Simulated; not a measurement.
Ideal-gas functions of C2H3F2Si, SMILES `[CH]=C[SiH](F)F` radical at 800 K and 1 bar, from a frequency run at PBE0-D4/def2-TZVP.

Molar mass 93.13 g/mol, point group Cs (symmetry number 1), electronic degeneracy 2, moments of inertia 75.844, 168.254, 214.783 u Å². Harmonic wavenumbers (cm⁻¹, unscaled): 65, 205, 212, 286, 388, 616, 717, 826, 829, 884, 896, 898, 956, 1159, 1651, 2286, 3111, 3235.

Use S(trans) = R[1.5 ln M + 2.5 ln T − 1.1517]; rotational temperatures θ = 24.2544 K / I; S(rot) = R[ln(√π/σ · √(T³/θAθBθC)) + 1.5]; for each mode x = 1.438777 ν̃/T, S = R[x/(eˣ − 1) − ln(1 − e⁻ˣ)] and H = RT x/(eˣ − 1); 1 cm⁻¹ = 0.0119627 kJ/mol; R = 8.31446 J/(mol·K).

Question: By hand: the entropy, in J/(mol·K).

Answer: Translation 185.9. Rotation: θ = 0.3198, 0.1442, 0.1129 K, giving 122.5. Vibration, mode by mode: 26.17, 16.66, 16.38, 13.93, 11.47, 7.88, 6.75, 5.75, 5.72, 5.28, 5.19, 5.18, 4.76, 3.57, 1.77, 0.71, 0.20, 0.17, in all 137.5. Electronic 5.8. Sum 451.7 J/(mol·K).

Question: By hand: H − E and G − E in kJ/mol, counted from the electronic energy.

Answer: Zero-point energy ½ × 19220 × 0.0119627 = 115.0; thermal vibration 53.9; translation, rotation and pV give 4 RT = 26.6. H − E = 195.5 kJ/mol, and G − E = 195.5 − 800 × 451.7/1000 = -165.9 kJ/mol.

Vibration gives 30 % of the entropy, 26.2 J/(mol·K) of it from the mode under 150 cm⁻¹: soft modes count most, and the harmonic formula is weakest for them. The sum counts one conformer and one mirror image; others add a mixing term.

Wall-clock times of runs on this molecule (8 atoms): PBE0-D4/def2-TZVP relaxation, 12 s; PBE0-D4/def2-TZVP vibrational analysis, 59 s. They ran on 4 threads (processor not recorded). The program was a development build.
